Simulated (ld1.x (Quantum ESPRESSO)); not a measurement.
## Pseudopotential generation for tungsten: ultrasoft, PBE, scalar-relativistic.

- Element: W
- Generator: ld1.x (Quantum ESPRESSO) 7.5
- Type: ultrasoft
- Functional: PBE
- Relativity: scalar-relativistic
- Frozen core: [Kr] 4d10 4f14 5s2
- Valence charge: 12
- Reference configuration: 5p6 5d4 6s0 6p0 (charge +2)
- Partial waves: 6s (bound, empty): rcut 2.50, rcutus 2.75 bohr; 6s channel at -0.7 Ry: rcut 2.50, rcutus 2.75 bohr; 5p (bound): rcut 1.60, rcutus 2.00 bohr; 6p (bound, empty): rcut 1.60, rcutus 2.00 bohr; 5d (bound): rcut 1.25, rcutus 1.65 bohr; 5d channel at 2.85 Ry: rcut 1.25, rcutus 1.65 bohr
- Local potential: all-electron potential smoothed inside 1.85 bohr (lloc = -1)
- Core correction: Bessel-smoothed model core, default radius (core density twice the valence density)
- Augmentation charge: built from norm-conserving waves at rcut, not smoothed further

Problem. Does the generator finish with these settings?

Solution. No. ld1.x (Quantum ESPRESSO) 7.5 stopped with "run_pseudo: Errors in PS-KS equation": the pseudo-atom solver did not find the valence states with the expected number of nodes, which is the usual sign of a ghost state. Before that it printed "Warning: n=2, l=1 expected 0 nodes, found 1".

Run time: the calculation behind this lasted 1.2 s of wall time on one thread (processor not recorded).
